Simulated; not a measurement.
cyclo-(H2SnS)2 (Sn₂H₄S₂) was relaxed with PBE-D4 (def2-SVP) in these states: charge +1 doublet, neutral singlet. The geometries follow in no particular order.

In the def2 sets Sn takes a core potential; there is no spin–orbit coupling.

A:

Cartesian coordinates in Å:
```
Sn -0.540 0.263 -1.569
H 0.389 1.237 -2.634
H -2.014 -0.448 -2.084
S 0.923 -1.498 -0.569
Sn 0.540 -0.263 1.568
H -0.392 -1.238 2.630
H 2.014 0.446 2.089
S -0.920 1.500 0.568
```

B:

```xyz
8

Sn    1.024   -1.053    0.739
H     2.630   -1.391    0.187
H     0.620   -1.953    2.162
S     0.648    1.362    1.044
Sn   -1.024    1.054   -0.739
H    -2.629    1.388   -0.184
H    -0.624    1.956   -2.162
S    -0.644   -1.361   -1.047
```

Question: Judge from the bond lengths which geometry belongs to which state (an estimate).

Answer: A is the charge +1 doublet (Sn1–Sn5 3.359 Å, Sn5–S8 2.498 Å, Sn1–S4 2.498 Å); B is the neutral singlet (Sn1–Sn5 3.290 Å, Sn5–S8 2.464 Å, Sn1–S4 2.464 Å).

At PBE-D4/def2-SVP the gap within one spin of the relaxed charge 1 doublet nearly closes, so an electron or hole may be smeared out by delocalisation error.

Of two timed runs behind this (PBE-D4/def2-SVP relaxation; inputs of 8 atoms), the shorter took 6.5 s of wall time and the longer 12 s, on 4 threads of Arm Neoverse V1. Launch command: `dft run in.yaml --threads 4 --pin off --events-out ev --progress --plain --max-ram 3916MiB`. The hosts were shared with other jobs. The program was a development build.
